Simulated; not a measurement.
CH6FNSi, SMILES `NC(F)[SiH3]`. Total charge 0; spin multiplicity 1.

```xyz
10

N     1.000   -0.797   -0.763
C    -0.075   -0.676    0.132
F    -1.285   -1.227   -0.378
Si   -0.416    1.147    0.567
H     0.872   -0.278   -1.620
H     1.253   -1.754   -0.970
H     0.143   -1.261    1.031
H    -0.481    1.917   -0.704
H     0.691    1.667    1.409
H    -1.702    1.263    1.297
```

What are the harmonic wavenumbers in cm⁻¹ at PBE0-D4/def2-TZVP (finite differences of forces, unscaled)? (An estimate is asked.)

The program gave: 133, 213, 280, 420, 457, 584, 633, 739, 751, 895, 924, 942, 952, 1108, 1225, 1320, 1397, 1673, 2223, 2239, 2248, 3067, 3544, 3635.

Is this a minimum?

Yes, all 24 modes are real.

Give the ideal-gas thermochemistry at 298.15 K and 1 bar (rigid rotor, harmonic oscillator; point group C1, symmetry number 1).

Zero-point energy 189.0 kJ/mol; H(298) − E = 206.7 kJ/mol; entropy 312.5 J/(mol·K), of which translation 163.4, rotation 106.6, vibration 42.5; G(298) − E = 113.6 kJ/mol.

And at 400, 500, 600, 800 and 1000 K?


```
T (K)  H − E (kJ/mol)  S (J/mol/K)  G − E (kJ/mol)
  400           217.3        342.9            80.2
  500           229.6        370.3            44.5
  600           243.5        395.5             6.2
  800           274.6        440.1           -77.5
 1000           309.2        478.7          -169.5
```

Wall-clock times of runs on this molecule (10 atoms): PBE0-D4/def2-TZVP relaxation, 31 s; PBE0-D4/def2-TZVP vibrational analysis, 2.5 min. They ran on 2 threads of Arm Neoverse V1. The hosts were shared, and the program was a development build.
